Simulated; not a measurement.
The numbers below are computed, except where a source is named.
How relativity changes the ionisation of the curium ion Cm2+ ([Rn] 5f8) to Cm3+ ([Rn] 5f7). Spin-unpolarised spherical Kohn-Sham, PBE, point nucleus unless stated (finite: rms radius 5.8153 fm), a radial shooting solver on a logarithmic mesh with Libxc functionals. A level marked "c x" has the speed of light scaled by that factor and shares open shells by 2j + 1; other Dirac levels either fill j = l - 1/2 first or share by 2j + 1.

level                               E(Cm2+) (hartree)  E(Cm3+) (hartree)  IE (eV)   HOMO  <r> HOMO (bohr)
non-rel.                                  -28396.6947        -28395.5878   30.121     5f            1.154
scalar-rel.                               -31225.1052        -31224.2353   23.670     5f            1.270
scalar-rel., finite nucleus               -31198.6859        -31197.8157   23.681     5f            1.270
Dirac, 2j+1 shares                        -31365.8167        -31364.9567   23.401  5f7/2            1.298
Dirac, low j first                        -31365.9405        -31365.1130   22.518  5f7/2            1.305
Dirac, 2j+1 shares, finite nucleus        -31338.7851        -31337.9246   23.414  5f7/2            1.297
Dirac, c x 2                              -28989.3641        -28988.3209   28.385  5f7/2            1.183
Dirac, c x 3                              -28651.4524        -28650.3739   29.347  5f7/2            1.166
Dirac, c x 10                             -28419.0978        -28417.9935   30.051  5f7/2            1.155

NIST Atomic Spectra Database: 20.1 eV (semi-empirical). The relativistic part of the total energy of Cm2+ is -2942 hartree (Dirac, 2j+1 shares, finite nucleus), 10 % of the non-relativistic value. Spin polarisation and multiplet splitting of open shells are left out at every level.

Beside tabulated values, note that relativity, absent from the non-relativistic runs, is large for the heavy elements, and spin-unpolarised runs miss the spin-polarisation part of the exchange energy of open shells, and scalar-relativistic runs lack spin-orbit coupling.

Cost: 18 timed runs behind this took 0.19 to 0.29 s of wall time each (median 0.27 s), on one thread (processor not recorded).
